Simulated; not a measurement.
CH8BNSSi from Hartree–Fock to CCSD(T)

```xyz
13

B    -0.982   -1.203    1.308
C    -0.785    0.281    1.726
S     0.815   -0.252    0.957
Si    0.350    0.034   -1.154
N     1.460    1.018   -1.994
H    -0.812   -2.083    2.099
H    -1.513   -1.435    0.254
H    -1.231    1.099    1.167
H    -0.576    0.543    2.760
H    -0.987    0.669   -1.148
H     0.397   -1.298   -1.793
H     1.565    1.998   -1.792
H     2.299    0.628   -2.391
```

Charge 0, multiplicity 1. The bonds changed during the relaxation, so this is another structure than the one it started from. The geometry is a stationary point of PBE0-D4/def2-TZVP. It is one conformer, not always the lowest. Frozen core, restricted reference, the Gaussian-basis code of the program. CBS rows extrapolate triple and quadruple zeta; past MP2 they add the triple-zeta difference.

```
     basis     HF (Eh)  MP2 corr.
  def2-SVP  -807.84205   -0.64101
def2-TZVPP  -808.22814   -0.80903
def2-QZVPP  -808.25457   -0.86752
```

Problem. Estimate the CCSD correlation energy and the (T) correction in each basis where they were run (hartree).

Solution. 
```json
{"basis": "def2-SVP", "CCSD corr.": "-0.70485", "(T)": "-0.02182"}
{"basis": "def2-TZVPP", "CCSD corr.": "-0.86509", "(T)": "-0.03753"}
{"basis": "CBS(def2)", "CCSD corr.": "-0.96691", "(T)": "as TZ"}
```

Wall-clock times of runs on this molecule (13 atoms): PBE0-D4/def2-SVP single point, 0.95 s; PBE0-D4/def2-TZVPP single point, 3.1 s; PBE0-D4/def2-QZVPP single point, 10 s; MP2/def2-QZVPP single point, 24 s; CCSD(T)/def2-TZVPP single point, 2.2 min; PBE0-D4/def2-TZVP vibrational analysis, 2.6 min. They ran on 4 threads of Intel Xeon Platinum 8488C. The hosts were shared with other jobs. The program was a development build.
